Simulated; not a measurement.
`C[Se]C(F)(F)F` + `COC(=O)CC#N` → `C[Se]CC#N` + `COC(=O)C(F)(F)F`  (formal exchange of groups at the Se–C bond)

Calculated with an electronic-structure code (gas phase, PBE0-D4/def2-TZVP geometries, no zero-point term in ΔE). CCSD(T)/CBS is the MP2 limit (def2-TZVPP, def2-QZVPP) plus CCSD(T) − MP2 in def2-TZVPP, frozen cores. Functionals use def2-TZVPP. For Se outer-core shells are correlated without core-valence functions, which leaves a few kJ/mol of doubt a bond. Scalar relativity is left out up to krypton. Each species was taken in one conformer, which may not be the lowest.

(1) Is it downhill or uphill in electronic energy at CCSD(T)/CBS, and by how much? (Estimate.)

(2) What do these levels give: PBE-D4, r2SCAN-D4, B2PLYP, HF/def2-TZVPP, MP2/def2-TZVPP, MP2/CBS(def2)? (An estimate is asked.)

Largest T1 diagnostic among the species: 0.015.

## Answers

(1) The program gave: Uphill: ΔE = +0.07 eV.

(2) The program gave: PBE-D4 0.12, r2SCAN-D4 0.11, B2PLYP 0.08, HF/def2-TZVPP 0.03, MP2/def2-TZVPP 0.02, MP2/CBS(def2) 0.06 eV.

Wall times of runs on species here: PBE0-D4/def2-TZVP vibrational analysis (3 runs), 95 s to 2.5 min each. They ran on 2 to 4 threads of AMD EPYC 7R13 or Arm Neoverse V2, plus one NVIDIA H100 GPU for 2 of the runs. Shared hosts and GPUs; development build.
